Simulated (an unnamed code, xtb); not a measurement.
Two structures of C2H3OZn

We compare a, the doublet with the links of `C=C[O][Zn]`, with b, a doublet given by its coordinates. Both are isolated molecules in the gas phase, relaxed with PBE0-D3(BJ)/pcseg-1; the shapes shown needn't be the lowest conformers.

a (Å):

```xyz
7

C    -0.2223   -0.3083    0.0368
C    -1.4430   -0.0397   -0.4451
O    -2.6067   -0.5962   -0.1254
Zn   -2.7337   -1.9667    1.1610
H    -0.0592   -1.0733    0.8006
H     0.6469    0.2352   -0.3245
H    -1.5573    0.7380   -1.2118
```

b (Å):

```xyz
7

C    -0.8460   -0.9733    1.3719
C    -0.9107   -1.2613   -0.1017
O     0.0475   -1.4118   -0.8009
Zn   -2.9734   -1.4063   -0.9855
H    -1.3874   -1.7610    1.9111
H     0.1931   -0.9161    1.7201
H    -1.3697   -0.0301    1.5727
```

Close contacts (Å): C1–C2 1.50, C2–O3 1.20, C2–Zn4 2.25, C1–H5 1.10, C1–H6 1.10, C1–H7 1.10.

Estimate E(b) − E(a) at the level CCSD(T)/def2-SVP + ΔMP2/def2-TZVPP.

Calculated at CCSD(T)/def2-SVP + ΔMP2/def2-TZVPP: E(b) − E(a) = +2.4 kcal/mol, so structure a lies lower.

Level by level:

```csv
level,geometry,E(b) − E(a) (kcal/mol),departure from the last row (kcal/mol),"job, with rough time for the two"
PBE0-D3(BJ)/pcseg-1,PBE0-D3(BJ)/pcseg-1,+0.1,−2.3,"optimisation, 1.9 min"
HF/def2-SVP,PBE0-D3(BJ)/pcseg-1,+9.4,+7.0,part of the CCSD(T) run
MP2/def2-SVP,PBE0-D3(BJ)/pcseg-1,+6.3,+3.9,part of the CCSD(T) run
CCSD(T)/def2-SVP,PBE0-D3(BJ)/pcseg-1,+2.5,+0.1,single point
CCSD(T)/def2-SVP + ΔMP2/def2-TZVPP,PBE0-D3(BJ)/pcseg-1,+2.4,,"single point, 68 s"
```

PBE0-D3(BJ)/pcseg-1 finds them nearly level. The largest departure from CCSD(T)/def2-SVP + ΔMP2/def2-TZVPP is that of HF/def2-SVP, 7.0 kcal/mol. Levels run at GFN2-xTB geometries aren't shown. The last row adds to CCSD(T) the change of the MP2 difference between the two basis sets, here −0.1 kcal/mol.

With harmonic frequencies from PBE0-D3(BJ)/pcseg-1 (ideal gas, rigid rotor, one conformer each, 298.15 K, 1 atm): the zero-point term adds −0.3 kcal/mol; ΔH is +2.3 and ΔG +1.7 kcal/mol.

Open shells are spin-unrestricted. The correlated steps freeze 8 core orbitals; the last core shell of Zn is correlated, in a basis made for valence electrons. Run with the unnamed code; the last row on 2 threads of Arm Neoverse V2 on a shared host.

Cost: 14 timed runs behind this (inputs of 7 atoms), on 2 threads of Arm Neoverse V2. The machines were shared with other jobs. The unnamed code was a development build.
